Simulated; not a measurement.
Results of a calculation; reference values are marked as such.
The americium ion Am22+, 73 electrons, occupied as [Xe] 4f14 5d5 (the NIST ground configuration). Code: a radial shooting solver on a logarithmic mesh with Libxc functionals. Model: Dirac Kohn-Sham, PBE, spin-unpolarised, spherical densities, point nucleus; open shells are shared between the two j in proportion to 2j + 1.

Unscreened Slater integrals over Kohn-Sham orbitals (cm^-1). Large and small components are both included.

integral,value
"F0(5d5/2,5d5/2)",264530
"F2(5d5/2,5d5/2)",140930
"F4(5d5/2,5d5/2)",97412
"F0(5d5/2,5d3/2)",267640
"F2(5d5/2,5d3/2)",142380
"G2(5d5/2,5d3/2)",141860
"G4(5d5/2,5d3/2)",98075
"F0(5d5/2,5p3/2)",274850
"F2(5d5/2,5p3/2)",146120
"G1(5d5/2,5p3/2)",184620
"G3(5d5/2,5p3/2)",117800
"F0(5d5/2,5p1/2)",285660
"G3(5d5/2,5p1/2)",109590
"F0(5d3/2,5d3/2)",270930
"F2(5d3/2,5d3/2)",144190
"F0(5d3/2,5p3/2)",278500
"F2(5d3/2,5p3/2)",148610
"G1(5d3/2,5p3/2)",188580
"G3(5d3/2,5p3/2)",120500
"F0(5d3/2,5p1/2)",290010
"G1(5d3/2,5p1/2)",181380
"F0(5p3/2,5p3/2)",287030
"F2(5p3/2,5p3/2)",154960
"F0(5p3/2,5p1/2)",299990
"G2(5p3/2,5p1/2)",151910
"F0(5p1/2,5p1/2)",316120

Timing: the calculation behind this needed 0.18 s (wall time) on one thread (processor not recorded).
